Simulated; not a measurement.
Program: an electronic-structure code.

Input file:

```yaml
crystal:
  periodic: [false, false, false]
  atoms:
    - { symbol: C, position_ang: [-1.761643, -1.991471, -0.129767] }
    - { symbol: C, position_ang: [-0.809551, -0.819188, -0.153776] }
    - { symbol: "N", position_ang: [-0.746724, 0.030935, -1.204242] }
    - { symbol: Si, position_ang: [0.393362, 1.095455, -0.188855] }
    - { symbol: C, position_ang: [2.210727, 1.301486, -0.577788] }
    - { symbol: O, position_ang: [-0.227304, 2.567882, 0.338544] }
    - { symbol: C, position_ang: [-0.058178, -0.288341, 1.01035] }
    - { symbol: H, position_ang: [-1.309381, -2.815763, 0.430196] }
    - { symbol: H, position_ang: [-2.043328, -2.294536, -1.133336] }
    - { symbol: H, position_ang: [-2.699916, -1.684005, 0.328741] }
    - { symbol: H, position_ang: [2.661883, 0.433413, -0.103152] }
    - { symbol: H, position_ang: [2.503933, 2.191038, -0.076187] }
    - { symbol: H, position_ang: [2.432991, 1.355852, -1.636759] }
    - { symbol: H, position_ang: [-1.185561, 2.283881, 0.659202] }
    - { symbol: H, position_ang: [-0.750311, -0.065573, 1.802845] }
    - { symbol: H, position_ang: [0.739123, -0.935334, 1.379835] }
basis:
  gaussian: { orbitals: STO-3G }
hamiltonian:
  xc: r2scanh
  dispersion: d4
md:
  timestep: 0.5
  n_steps: 25
  ensemble: nvt_langevin
  temperature: 700.0
  initial_velocities: maxwell_boltzmann
  seed: 466665
  friction: 0.01
  masses: [{ species: C, mass: 0.0 }]
scf:
  lower_state_search: "off"
```

Command:

```bash
$ dft run input.yaml --threads 1 --pin off --max-ram 2048MiB --backend cpu --events-out ev --progress --plain --runs-dir out
```

What happens when this is run?

The program refused the input.

```
Error: invalid value for `md.masses[].mass`: must be finite and > 0; got 0 u
```

Time and hardware: the r2SCANh-D4/STO-3G dynamics run behind this (16 atoms in its input) lasted 0.03 s of wall time on one thread of Arm Neoverse N1. The host was shared, and the program was a development build.
